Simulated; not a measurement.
Results of a calculation; reference values are marked as such.
Sg2+, configuration [Rn] 5f14 6d3 7s1.

Code: a radial shooting solver on a logarithmic mesh with Libxc functionals. Model: non-relativistic Kohn-Sham, PBE, spin-polarised, spherical densities, point nucleus; open shells are filled with parallel spins first (spin-orbit coupling, left out, can overturn this in heavy ions); relativity is left out, which matters for an element this heavy.

Energy parts (eV):
| part | energy |
|---|---|
| total | -977676.35 |
| kinetic | 977507.69 |
| electron-nucleus | -2317545.21 |
| Hartree | 377307.80 |
| exchange-correlation | -14946.63 |

Orbitals (lengths in bohr, moments of r in powers of bohr; r(max) is where P^2 peaks):
orbital	occ.	eigenvalue (eV)	r(max)	<r^2>	<r^4>	<1/r>
1s up	1	-134833.1	0.009468	0.0002713	1.850e-07	105.4
1s down	1	-134833.1	0.009468	0.0002713	1.850e-07	105.4
2s up	1	-24081.15	0.05103	0.004121	0.00002829	25.15
2s down	1	-24081.05	0.05103	0.004121	0.00002829	25.15
2p up	3	-23410.15	0.03942	0.003014	0.00001739	25.21
2p down	3	-23410.07	0.03942	0.003014	0.00001739	25.21
3s up	1	-6370.436	0.1367	0.02430	0.0008706	10.03
3s down	1	-6370.401	0.1367	0.02430	0.0008706	10.03
3p up	3	-6031.588	0.1277	0.02201	0.0007442	10.01
3p down	3	-6031.555	0.1277	0.02201	0.0007442	10.01
3d up	5	-5398.233	0.09893	0.01643	0.0004608	9.975
3d down	5	-5398.175	0.09893	0.01643	0.0004608	9.975
4s up	1	-1743.790	0.2927	0.1039	0.01517	4.675
4s down	1	-1743.730	0.2927	0.1039	0.01517	4.675
4p up	3	-1579.433	0.2883	0.1028	0.01514	4.607
4p down	3	-1579.369	0.2883	0.1028	0.01514	4.607
4d up	5	-1270.887	0.2743	0.09857	0.01461	4.477
4d down	5	-1270.809	0.2743	0.09856	0.01461	4.477
4f up	7	-837.2562	0.2265	0.08568	0.01235	4.288
4f down	7	-837.1831	0.2265	0.08568	0.01235	4.288
5s up	1	-411.3584	0.5802	0.4077	0.2307	2.266
5s down	1	-411.2184	0.5802	0.4077	0.2306	2.265
5p up	3	-341.8036	0.5912	0.4335	0.2652	2.180
5p down	3	-341.6654	0.5913	0.4335	0.2650	2.180
5d up	5	-216.6768	0.6163	0.5033	0.3744	1.992
5d down	5	-216.5238	0.6163	0.5028	0.3732	1.993
6s up	1	-74.3635	1.218	1.974	5.558	0.9705
6s down	1	-72.8426	1.212	1.946	5.395	0.9792
5f up	7	-62.1800	0.6804	0.7839	1.090	1.593
5f down	7	-61.8324	0.6801	0.7745	1.053	1.599
6p up	3	-53.7477	1.313	2.414	8.560	0.8730
6p down	3	-51.9372	1.305	2.374	8.286	0.8824
6d up	3	-23.3701	1.644	4.448	32.02	0.6409
6d down	0	-21.0436	1.624	4.413	31.76	0.6467
7s up	1	-17.8608	2.883	11.20	178.7	0.3934

The highest occupied level is 7s up at -17.861 eV. The configuration is held as typed, so some empty levels lie below it. Spin moment in Bohr magnetons: 4. The density falls to 0.001 e/bohr^3 at r = 4.27 bohr. The electron density at the nucleus is 8.637e+05 e/bohr^3. Summed over all electrons, <r^2> = 65.57 bohr^2, which gives a Langevin (diamagnetic) susceptibility term of -51.9 x 10^-6 cm^3/mol. Virial ratio -V/T = 2.00017. For comparison, the ionisation energy in NIST's Atomic Spectra Database is 25.8 eV (semi-empirical). In exact Kohn-Sham theory the highest level is minus the ionisation energy, but local and semilocal functionals leave it too shallow, through self-interaction and a potential that decays too fast; potentials with the right tail come closer.

The calculation behind this needed 0.22 s on one thread (processor not recorded).
